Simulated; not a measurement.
Species: Po39+. Configuration: [Kr] 4d9.

Calculated with a radial shooting solver on a logarithmic mesh with Libxc functionals: Dirac Kohn-Sham, PBE, spin-unpolarised, spherical densities, point nucleus; open shells are shared between the two j in proportion to 2j + 1.

Energy parts (eV):
total: -580867.26
kinetic: 687079.88
electron-nucleus: -1398718.88
Hartree: 140001.30
exchange-correlation: -9229.56

Orbitals (lengths in bohr, moments of r in powers of bohr; r(max) is where P^2 peaks):
| orbital | occ. | eigenvalue (eV) | r(max) | small-component weight |
|---|---|---|---|---|
| 1s1/2 | 2 | -94771.97 | 0.009468 | 1.03e-01 |
| 2s1/2 | 2 | -18453.03 | 0.05546 | 2.39e-02 |
| 2p1/2 | 2 | -17797.37 | 0.04041 | 2.40e-02 |
| 2p3/2 | 4 | -15341.50 | 0.04836 | 2.10e-02 |
| 3s1/2 | 2 | -5722.226 | 0.1557 | 8.20e-03 |
| 3p1/2 | 2 | -5430.263 | 0.1449 | 8.13e-03 |
| 3p3/2 | 4 | -4870.213 | 0.1607 | 7.27e-03 |
| 3d3/2 | 4 | -4399.589 | 0.1246 | 7.12e-03 |
| 3d5/2 | 6 | -4281.343 | 0.1289 | 6.90e-03 |
| 4s1/2 | 2 | -2431.600 | 0.3374 | 3.32e-03 |
| 4p1/2 | 2 | -2303.484 | 0.3329 | 3.25e-03 |
| 4p3/2 | 4 | -2135.214 | 0.3597 | 2.96e-03 |
| 4d3/2 | 3.6 | -1931.370 | 0.3441 | 2.81e-03 |
| 4d5/2 | 5.4 | -1896.786 | 0.3515 | 2.74e-03 |

The highest occupied level is 4d5/2 at -1896.8 eV. The density falls to 0.001 e/bohr^3 at r = 1.02 bohr. Summed over all electrons, <r^2> = 3.087 bohr^2, which gives a Langevin (diamagnetic) susceptibility term of -2.44 x 10^-6 cm^3/mol.

Timing: the run behind this took 0.1 s on one thread of Arm Neoverse V2. The host was shared with other jobs.
